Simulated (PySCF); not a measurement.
## Telling isomers of C$_{7}$H$_{7}$NO$_{2}$ apart by NMR

[PySCF: shieldings: GIAO PBE0/pcSseg-1; coordinates at the GFN2-xTB level; in vacuum; one conformer; non-relativistic; equivalent nuclei averaged]

Chemical shifts δ = σref − σ; 1H, 13C against TMS, all at this level. Where no couplings were computed, multiplicities follow the n + 1 count of equivalent neighbours, and m marks all less simple cases (inequivalent or close neighbours, rings, F or P nearby). Shifts are as computed. Against solution values, carbons near 30 ppm lie about +3 ppm off and those near 130 ppm about +5 ppm. Of 1211 compounds with measured shifts, 218 miss one by over three times the rms of a fit or turn the order of signals round; such compounds aren't used in these exercises.

(1) Tabulate the signals of `Cc1cccc([N+](=O)[O-])c1`, `COC(=O)c1ccncc1` and their relative energies.

(2) What is the quickest way to tell Cc1cccc([N+](=O)[O-])c1 from COC(=O)c1ccncc1?

Answers

(1) 
```json
{"SMILES": "Cc1cccc([N+](=O)[O-])c1", "carbon types": "2×C 4×CH 1×CH3", "δC": "151.1, 145.2, 141.8, 134.1, 132.0, 129.1, 23.7", "δH": "8.60 (s, 1H), 8.56 (d, 1H), 7.82 (m, 1H), 7.77 (m, 1H), 2.64 (s, 3H)", "E rel. (kcal/mol)": "56.1"}
{"SMILES": "COC(=O)c1ccncc1", "carbon types": "2×C 4×CH 1×CH3", "δC": "173.0, 156.6, 141.8, 128.5, 54.5", "δH": "9.19 (d, 2H), 8.14 (d, 2H), 4.17 (s, 3H)", "E rel. (kcal/mol)": "0.0"}
```

Energies are electronic energies at PBE0/pcSseg-1 on these geometries, without zero-point or thermal terms, each for the one conformer computed, which needn't be the lowest.

(2) Count the carbon signals: 7 against 5. The first has a methyl carbon on an aromatic ring (CH3) at 23.7 ppm, the second a methyl carbon bonded to O (CH3) at 54.5 ppm. Their most deshielded carbons lie at 151.1 and 173.0 ppm. In the proton spectra the most deshielded non-exchanging signals are 8.60 (s, 1H) and 9.19 (d, 2H).

Of two timed runs behind this (PBE0/pcSseg-1 NMR shielding; inputs of 17 atoms), the shorter needed 36 s of wall time and the longer 40 s, on one thread (processor not recorded).
